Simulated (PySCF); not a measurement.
Geometry:
```csv
atom,x (Å),y (Å),z (Å)
Ge1,-1.333,0.138,-0.064
F2,-2.218,1.337,-0.940
F3,-2.532,-0.836,0.709
C4,0.043,0.844,1.141
Ge5,1.352,-0.155,0.075
F6,2.239,-1.355,0.946
F7,2.551,0.823,-0.695
C8,-0.024,-0.858,-1.133
H9,-0.048,0.519,2.188
H10,0.166,1.936,1.104
H11,-0.146,-1.951,-1.103
H12,0.065,-0.525,-2.177
```

Geometry: PBE0-D3(BJ)/def2-SVP; GIAO shifts from PySCF 2.14.0 with density-fitted response routines, gas phase, non-relativistic, averaged over equivalent atoms.

At B3LYP/pcSseg-1 (pcSseg-2 on Ge) (248 basis functions, 2.1 min wall time on 1 thread of an Intel Xeon, shared host):
```csv
atoms,δ (ppm)
F2/F3/F6/F7,-147.7
C4/C8,33.1
H9/H10/H11/H12,2.39
```

Shifts are taken against calculated references (same method and geometry level): 19F (171.94 ppm) against CFCl3; TMS for 13C (179.24 ppm) and 1H (31.38 ppm).

**Question.** Estimate the result of repeating the calculation with PBE0/pcSseg-1 (pcSseg-2 on Ge).

**Answer.** 
```csv
atoms,δ at PBE0/pcSseg-1 (pcSseg-2 on Ge),change
F2/F3/F6/F7,-150.7,-3.0
C4/C8,31.1,-2.0
H9/H10/H11/H12,2.42,+0.03
```

Chemical shifts δ = σref − σ; 19F (σref 177.25) vs CFCl3; 13C (σref 184.41), 1H (σref 31.27) vs TMS, all at this level.

The largest change is at F2/F3/F6/F7 (fluorine bonded to Ge). Cost: 248 basis functions, 2.8 min wall time on 1 thread of an Intel Xeon, shared host.

Relativistic effects, spin–orbit coupling among them, are left out; they matter for Ge and for the light atoms bonded to it. Unscaled 19F shifts against computed CFCl3 carry errors that often reach 10 to 50 ppm.
